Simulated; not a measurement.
`[SiH3]SCC=S` and `CCC=S` differ in one atom or group.

PBE0-D4/def2-TZVP geometries, multiplicity 1. Each molecule was computed in one conformer, which needn't be the lowest.

```
                                                                                  property  `[SiH3]SCC=S`
                                                     HOMO energy (ωB97M-V/def2-TZVPP) / eV          -8.92
                                                       LUMO energy (B3LYP/def2-TZVPP) / eV          -2.62
                                                     HOMO–LUMO gap (B3LYP/def2-TZVPP) / eV           3.83
ideal-gas entropy at 298 K and 1 bar (rigid rotor, harmonic PBE0-D4/def2-TZVP) / J/(mol·K)            364
                                                       HOMO energy (B3LYP/def2-TZVPP) / eV          -6.45
                                                        LUMO energy (PBE0/def2-TZVPP) / eV          -2.45
```

(1) Give the same properties after the change, and the shifts. (An estimate is asked.)

Answers

(1) The calculation gave: 
| property | `CCC=S` | shift |
| --- | --- | --- |
| HOMO energy (ωB97M-V/def2-TZVPP) / eV | -8.63 | 0.29 |
| LUMO energy (B3LYP/def2-TZVPP) / eV | -2.28 | 0.34 |
| HOMO–LUMO gap (B3LYP/def2-TZVPP) / eV | 3.90 | 0.07 |
| ideal-gas entropy at 298 K and 1 bar (rigid rotor, harmonic PBE0-D4/def2-TZVP) / J/(mol·K) | 306 | -58 |
| HOMO energy (B3LYP/def2-TZVPP) / eV | -6.18 | 0.27 |
| LUMO energy (PBE0/def2-TZVPP) / eV | -2.08 | 0.37 |

With PBE0 the HOMO rises by 0.29 eV and the LUMO rises by 0.37 eV, so the gap widens by about 0.08 eV. PBE moves the HOMO by 0.27 eV and ωB97M-V by 0.29 eV. The zero-point energy changes by 28.2 kJ/mol with -3 modes.

B3LYP here is the variant with VWN-RPA as its local correlation; programs differ in this.

Positive LUMOs are unbound, so they and the gaps depend on the basis.

Wall-clock times of runs on species here (10 to 11 atoms): PBE0-D4/def2-TZVPP single point (2 runs), 3.1 to 4.2 s each; B97M-V/def2-TZVPP single point (2 runs), 8.5 to 13 s each; wB97M-V/def2-TZVPP single point (2 runs), 11 to 16 s each; PBE0-D4/def2-TZVP relaxation (2 runs), 31 to 44 s each; PBE0-D4/def2-TZVP vibrational analysis (2 runs), 2.3 to 4 min each. They ran on 2 to 4 threads of AMD EPYC 7B13 or Arm Neoverse V1 (where recorded). Some hosts were shared, so the times are rough. The program was a development build.
